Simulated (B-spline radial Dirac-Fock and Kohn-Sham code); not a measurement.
## Diagram lines of Ra⁵⁰⁺

System: the Ra⁵⁰⁺ ion in the configuration 1s2 2s2 2p6 3s2 3p6 3d10 4s2 4p6 4d2.

Level of theory: Dirac-Fock (average of configuration) total-energy differences with a finite nucleus, the Breit interaction including its frequency dependence, and self-energy and vacuum-polarisation corrections; a radial atomic solver. A line energy is the difference of two single-hole energies; the list is a selection of electric-dipole transitions between resolved j subshells. Correlation and solid-state effects are left out.

| line | energy (eV) | wavelength (Å) |
| --- | --- | --- |
| Kβ2' (K-N3) | 103523.1 | 0.11976 |
| Kβ2'' (K-N2) | 103289.2 | 0.12004 |
| Kβ1 (K-M3) | 100241.0 | 0.12369 |
| Kβ3 (K-M2) | 99518.6 | 0.12458 |
| Kα1 (K-L3) | 88472.5 | 0.14014 |
| Kα2 (K-L2) | 85429.1 | 0.14513 |
| Lγ3 (L1-N3) | 18844.4 | 0.65794 |
| Lγ2 (L1-N2) | 18610.6 | 0.66620 |
| Lγ5 (L2-N1) | 17704.3 | 0.70030 |
| Lβ3 (L1-M3) | 15562.3 | 0.79669 |
| Lβ1 (L2-M4) | 15328.7 | 0.80884 |
| Lβ4 (L1-M2) | 14839.9 | 0.83548 |
| Lβ6 (L3-N1) | 14660.9 | 0.84568 |
| Lη (L2-M1) | 13759.3 | 0.90109 |
| Lα1 (L3-M5) | 12433.8 | 0.99715 |
| Lα2 (L3-M4) | 12285.3 | 1.0092 |
| Lℓ (L3-M1) | 10715.9 | 1.1570 |
| M1-N3 | 4334.7 | 2.8603 |
| M1-N2 | 4100.9 | 3.0234 |
| M2-N1 | 3614.8 | 3.4299 |

Values without a named source are computed, but for edge energies of neutral atoms, which are taken from tables.
